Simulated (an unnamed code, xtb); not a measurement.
One start relaxed at several levels (xtb for GFN2-xTB, else the unnamed code in def2-TZVP; the unnamed code runs restricted): GeF2(OH)2, start shape: trigonal monopyramidal, O at the apex.

```xyz
7

Ge    -0.2126    -0.6342    -0.3537
O      0.3724     0.6058     0.9515
H      0.5454     0.2276     1.8278
O     -0.3125     0.7584    -1.6320
H     -0.0625     1.6359    -1.3027
F     -1.6465    -1.0280     0.6631
F      1.3164    -1.5656    -0.1541
```
Charge 0, spin multiplicity 1.

The start has about Cs symmetry, which a relaxation tends to keep; saddle points are then followed down their imaginary modes, and whether a run stops on one can hang on numerical noise. Bonds are judged by distance (1.2 times the sum of covalent radii, 1.32 for bridging hydrogen, 1.5 where pieces are held stiffly; atoms across a flat four-ring of two O, N, S or halogen bridges, and doubly bridged s-block atoms, are not joined).

```tsv
level	first stationary point	lowering from it (kcal/mol)	final structure	point group	F–Ge bonds (Å)	Ge–O bonds (Å)	O–H bonds (Å)	lowest mode (cm⁻¹)	rough cost (core-s, shared machine)
GFN2-xTB	minimum	0.0	same bonds, tetrahedral	Cs	1.702	1.680 to 1.697	0.958	45	-
PBE	first-order saddle, 112i cm⁻¹	0.1	same bonds, tetrahedral	C1	1.731 to 1.742	1.758 to 1.767	0.974	118	400
PBE0	first-order saddle, 89i cm⁻¹	0.1	same bonds, tetrahedral	C1	1.706 to 1.715	1.732 to 1.741	0.961	103	600
```

GFN2-xTB: Another start of this set ends 0.50 kcal/mol lower at this level (tetrahedral; that end against this one: another conformation, H–O–Ge–O torsions 180° against 0/180°; C2v).
PBE: Another start of this set ends 0.33 kcal/mol lower at this level (tetrahedral; that end against this one: another conformation, H–O–Ge–O torsions 152° against 34/158°; C2).
PBE0: Another start of this set ends 0.22 kcal/mol lower at this level (tetrahedral; that end against this one: another conformation, H–O–Ge–O torsions 152° against 27/162°; C2).
